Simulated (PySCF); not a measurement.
PySCF was given this input:
```python
from pyscf import gto, scf, cc

mol = gto.M(
    atom='''
C    -0.000000   -0.000000   -1.106311
S     0.000000    0.000000    0.414867
''',
    basis='6-31g',
    charge=0,
    spin=0,
    verbose=4,
)

mf = scf.RHF(mol)
mf.kernel()

mycc = cc.CCSD(mf)
mycc.kernel()
et = mycc.ccsd_t()
print('E(CCSD(T)) = %.10f' % (mycc.e_tot + et))
```

**Question.** What does this run give for the SCF-reference HOMO-LUMO gap, number of basis functions?

**Answer.** 
```
Item                            Value
---------------------------  --------
SCF-reference HOMO-LUMO gap  14.57 eV
number of basis functions          22
```
